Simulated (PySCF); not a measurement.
A GIAO shielding run with PySCF (density fitting, non-relativistic, gas phase) on `B[C@H]([SiH3])CF`, C$_{2}$H$_{8}$BFSi:

```
$ OMP_NUM_THREADS=1 python probes_run.py task.json out

{"job": {"kind": "nmr", "xc": "LDA", "basis": "pcSseg-2", "pop": false}, "charge": 0, "multiplicity": 1}
B      0.012216     1.588824     0.033161
C     -0.422603     0.168772     0.424414
Si     1.356738    -0.574978     0.252626
C     -1.359440    -0.599389    -0.475176
F     -1.224851    -1.961680    -0.287185
H      0.083218     1.901893    -1.136763
H      0.367373     2.380276     0.873845
H     -0.681210     0.049933     1.488795
H      2.375566     0.519250     0.346449
H      1.493562    -1.218630    -1.082341
H      1.601265    -1.543914     1.356035
H     -2.409588    -0.338584    -0.260099
H     -1.157470    -0.376094    -1.536461
```

Hardware: 1 thread of an Arm Neoverse V1, shared host.

(1) How large is the calculation?

(2) How long does it take, and how much memory does it need?

(3) And these other runs on the same molecule and hardware: GIAO shielding at B3LYP/pcSseg-2; GIAO shielding at B97-D/pcSseg-2; GIAO shielding at BLYP/pcSseg-2; GIAO shielding at BP86/pcSseg-2; GIAO shielding at HF/pcSseg-2; GIAO shielding at KT2/pcSseg-2?

Results:

(1) 48 electrons, 299 basis functions and 813 auxiliary functions.

(2) 44 s of wall time, with 13 SCF cycles; peak memory 1.1 GiB. Times on a shared host scatter by some tens of per cent.

(3) B3LYP/pcSseg-2: 299 functions, 43 s; B97-D/pcSseg-2: 299 functions, 54 s; BLYP/pcSseg-2: 299 functions, 55 s; BP86/pcSseg-2: 299 functions, 55 s; HF/pcSseg-2: 299 functions, 24 s; KT2/pcSseg-2: 299 functions, 55 s.
